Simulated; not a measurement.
Minus the highest occupied eigenvalue as an estimate of the ionisation energy, Bi80+ to Bi82+. The LB94 potential has the -1/r tail that LDA and GGA lack but no energy functional. Method: Dirac Kohn-Sham, LB94 model potential, spin-unpolarised, spherical densities, finite nucleus; Fermi nuclear charge, rms radius 5.5211 fm; computed with a radial shooting solver on a logarithmic mesh with Libxc functionals.

[
 {"species": "Bi80+", "configuration": "[He] 2s1", "HOMO": "2s1/2", "-e(HOMO) (eV)": "25681", "<r> (bohr)": "0.0629", "IE, NIST (eV)": "25656.9", "kind": "theory"},
 {"species": "Bi81+", "configuration": "[He]", "HOMO": "1s1/2", "-e(HOMO) (eV)": "102479", "<r> (bohr)": "0.0157", "IE, NIST (eV)": "102251.8", "kind": "theory"},
 {"species": "Bi82+", "configuration": "1s1", "HOMO": "1s1/2", "-e(HOMO) (eV)": "103930", "<r> (bohr)": "0.0156", "IE, NIST (eV)": "104133.4", "kind": "theory"}
]

Reference values: NIST Atomic Spectra Database (exp. = measured, semi-emp. = semi-empirical, theory = theoretical value adopted there). Spin polarisation and multiplet splitting are left out.

Beside tabulated values, note that spin-unpolarised runs miss the spin-polarisation part of the exchange energy of open shells.

Time and hardware: 3 timed runs behind this needed 0.01 s of wall time each, on one thread (processor not recorded).
